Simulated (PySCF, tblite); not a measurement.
Isomers of C2H8O2Si2, one GFN2-xTB conformer each. Single-point energies are computed at PBE0/pcSseg-1 (PySCF, gas phase, no added dispersion term), electronic only.

**Question.** Rank them by PBE0/pcSseg-1 energy, lowest first (kcal/mol).
A. `[O:1]=[CH:2][SiH2:3][CH2:4][O:5][SiH3:6]` with O1–C2–Si3–C4 0°, C2–Si3–C4–O5 180°, Si3–C4–O5–Si6 180°
B. `[OH:1][SiH:2]([OH:3])[C@@H:4]1[CH2:5][SiH2:6]1` with H–O1–Si2–O3 29°, O1–Si2–O3–H 170°, O1–Si2–C4–C5 169°
C. `[OH:1][SiH:2]([OH:3])[SiH:4]1[CH2:5][CH2:6]1` with H–O1–Si2–O3 178°, O1–Si2–O3–H 40°, O1–Si2–Si4–C5 -156°

**Answer.** B (0.0), C (4.9), A (50.4).

As drawn, the lowest has a three-membered ring and an O–H bond, which the highest lacks; the highest has a C=O bond, which the lowest lacks. GFN2-xTB itself gives, in the same order: 0.0, 1.7, 23.9. Both levels put the same isomer lowest; measured from each level's own lowest isomer, the values differ by up to 26.5 kcal/mol (O=C[SiH2]CO[SiH3]: 23.9 against 50.4).

**Question.** Which frontier levels, dipoles and rotational constants go with these structures?

**Answer.** 
```json
{"SMILES": "O[SiH](O)[C@@H]1C[SiH2]1", "HOMO (eV, PBE0/pcSseg-1)": "-6.90", "LUMO (eV)": "0.26", "dipole (D)": "1.38", "A, B, C (MHz)": "4508, 1348, 1119"}
{"SMILES": "O[SiH](O)[SiH]1CC1", "HOMO (eV, PBE0/pcSseg-1)": "-6.81", "LUMO (eV)": "-0.28", "dipole (D)": "1.72", "A, B, C (MHz)": "4694, 1283, 1135"}
{"SMILES": "O=C[SiH2]CO[SiH3]", "HOMO (eV, PBE0/pcSseg-1)": "-6.98", "LUMO (eV)": "-1.44", "dipole (D)": "1.15", "A, B, C (MHz)": "7128, 822.4, 753.4"}
```

**Question.** What happens when harmonic zero-point energies from GFN2-xTB frequencies are added?

**Answer.** 
| SMILES | ZPE (kcal/mol) | electronic (kcal/mol) | with ZPE (kcal/mol) |
| --- | --- | --- | --- |
| O[SiH](O)[C@@H]1C[SiH2]1 | 59.6 | 0.0 | 0.0 |
| O[SiH](O)[SiH]1CC1 | 61.2 | 4.9 | 6.6 |
| O=C[SiH2]CO[SiH3] | 55.6 | 50.4 | 46.3 |

The zero-point energies span 5.6 kcal/mol. The order is unchanged.

**Question.** As an exercise, what shares would exp(−E/RT) give at 2000 K from these electronic energies alone (no entropy, no degeneracies)?

**Answer.** RT = 3.974 kcal/mol: O[SiH](O)[C@@H]1C[SiH2]1 77.6 %, O[SiH](O)[SiH]1CC1 22.4 %, O=C[SiH2]CO[SiH3] under 0.1 %.

Wall times with 14 atoms in the input: PBE0/pcSseg-1 NMR shielding in PySCF (3 runs), 16 to 34 s each. They ran on one thread of Arm Neoverse N1 or Arm Neoverse V2. The times give a sense of scale. The hosts were shared with other jobs.
